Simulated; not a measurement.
One start relaxed at several levels (unnamed code in def2-TZVP with def2 ECPs; PBE unrestricted, r2SCAN unrestricted, B3LYP (VWN5) unrestricted, PBE0 unrestricted): SnI2, multiplicity 1.

```xyz
3

Sn     0.0154    -0.0023     1.1416
I      1.0923    -1.8578    -0.5583
I     -1.1076     1.8601    -0.5834
```
Charge 0, spin multiplicity 1.

Bonds are judged by distance (1.2 times the sum of covalent radii, 1.32 for bridging hydrogen, 1.5 where pieces are held stiffly; atoms across a flat four-ring of two O, N, S or halogen bridges, and doubly bridged s-block atoms, are not joined).

```json
[
 {"level": "PBE", "first stationary point": "minimum", "lowering from it (kcal/mol)": "0.0", "final structure": "same bonds, bent, 102°", "point group": "C2v", "I–Sn bonds (Å)": "2.757", "lowest mode (cm⁻¹)": "54", "rough cost (core-s, shared machine)": "70"},
 {"level": "r2SCAN", "first stationary point": "minimum", "lowering from it (kcal/mol)": "0.0", "final structure": "same bonds, bent, 101°", "point group": "C2v", "I–Sn bonds (Å)": "2.734 to 2.735", "lowest mode (cm⁻¹)": "59", "rough cost (core-s, shared machine)": "100"},
 {"level": "B3LYP (VWN5)", "first stationary point": "minimum", "lowering from it (kcal/mol)": "0.0", "final structure": "same bonds, bent, 102°", "point group": "C2v", "I–Sn bonds (Å)": "2.764", "lowest mode (cm⁻¹)": "56", "rough cost (core-s, shared machine)": "200"},
 {"level": "PBE0", "first stationary point": "minimum", "lowering from it (kcal/mol)": "0.0", "final structure": "same bonds, bent, 101°", "point group": "C2v", "I–Sn bonds (Å)": "2.729", "lowest mode (cm⁻¹)": "58", "rough cost (core-s, shared machine)": "200"}
]
```

No other multiplicity that converged ends lower. At the end point <S²> = 0.00. Spin–orbit coupling is left out, which matters for heavy atoms.
